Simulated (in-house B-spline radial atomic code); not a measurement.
Whole-atom quantities along the 101-electron series, configuration [Rn] 5f14 7s1. Breit and QED terms are first order and not part of the total energy; the density at the nucleus is averaged over the nuclear charge. Computed with a radial B-spline atomic code at the basis-set limit: Dirac-Hartree-Fock, average of the configuration, finite nuclei.

```
 ion    Z  E/Z² (Eh)  Σ<r²> (bohr²)  n(0)/Z³ (bohr⁻³)  Lamb diamagnetic shielding (ppm)  repulsion over attraction  Breit energy (eV)  self-energy (eV)  vacuum polarisation (eV)  Dirac less non-relativistic energy (Eh)
 No+  102    -3.5314         65.727             11.66                           16993.8                    0.13245             1458.3            1469.5                    -410.3                                 -3951.25
Lr2+  103    -3.5542         57.291            12.263                           17323.9                    0.13133            1513.29           1539.32                   -437.31                                 -4148.98
Rf3+  104    -3.5772         51.464             12.97                           17661.3                    0.13014            1570.16           1612.69                    -466.5                                  -4356.2
```

Timing: 6 timed runs behind this took 0.12 to 3.3 s of wall time each (median 0.97 s), on one thread (processor not recorded).
